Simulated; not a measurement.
Starting geometry of a relaxation: Cl3H5Si3 (intended: SMILES Cl[SiH2][SiH2][SiH](Cl)Cl), bond Cl1-Si2 stretched by 0.9 A.

```xyz
11

Cl    -2.7021    -0.0105    -2.3770
Si    -1.7977     0.3328     0.4558
Si     0.1569    -0.7071     0.7350
Si     1.6424     0.1543    -0.6900
Cl     3.4941    -0.7826    -0.4164
Cl     1.8346     2.2078    -0.3317
H     -2.7965    -0.2442     1.3675
H     -1.6297     1.7645     0.7455
H     -0.0057    -2.1431     0.4651
H      0.6274    -0.5095     2.1138
H      1.1764    -0.0622    -2.0677
```
Charge 0, spin multiplicity 1.

Method: PBE0/def2-TZVP, restricted.

After 17 energy evaluations the energy has fallen by 262.2 kJ/mol and the intended bonds are there. Against the start: Newly counted as bonds: Cl1–Si2 (2.99 → 2.06 Å). The end point (C1): very flat minimum (lowest mode 17 cm⁻¹; its symmetry is not resolved).

Final geometry:
Bond lengths (Å): Cl1–Si2 2.064, Si2–Si3 2.342, Si2–H7 1.484, Si2–H8 1.483, Si3–Si4 2.338, Si3–H9 1.488, Si3–H10 1.489, Si4–Cl5 2.053, Si4–Cl6 2.054, Si4–H11 1.479; angles (°): Cl1–Si2–Si3 108.0, Cl1–Si2–H7 107.9, Cl1–Si2–H8 108.1, Si3–Si2–H7 111.8, Si3–Si2–H8 111.5, H7–Si2–H8 109.4, Si2–Si3–Si4 109.8, Si2–Si3–H9 109.8, Si2–Si3–H10 110.2, Si4–Si3–H9 109.1, Si4–Si3–H10 108.2, H9–Si3–H10 109.6, Si3–Si4–Cl5 109.9, Si3–Si4–Cl6 108.4, Si3–Si4–H11 114.7, Cl5–Si4–Cl6 109.2, Cl5–Si4–H11 107.2, Cl6–Si4–H11 107.4.

Bonds are judged by distance (1.2 times the sum of covalent radii, 1.32 for bridging hydrogen, 1.5 where pieces are held stiffly; atoms across a flat four-ring of two O, N, S or halogen bridges, and doubly bridged s-block atoms, are not joined).
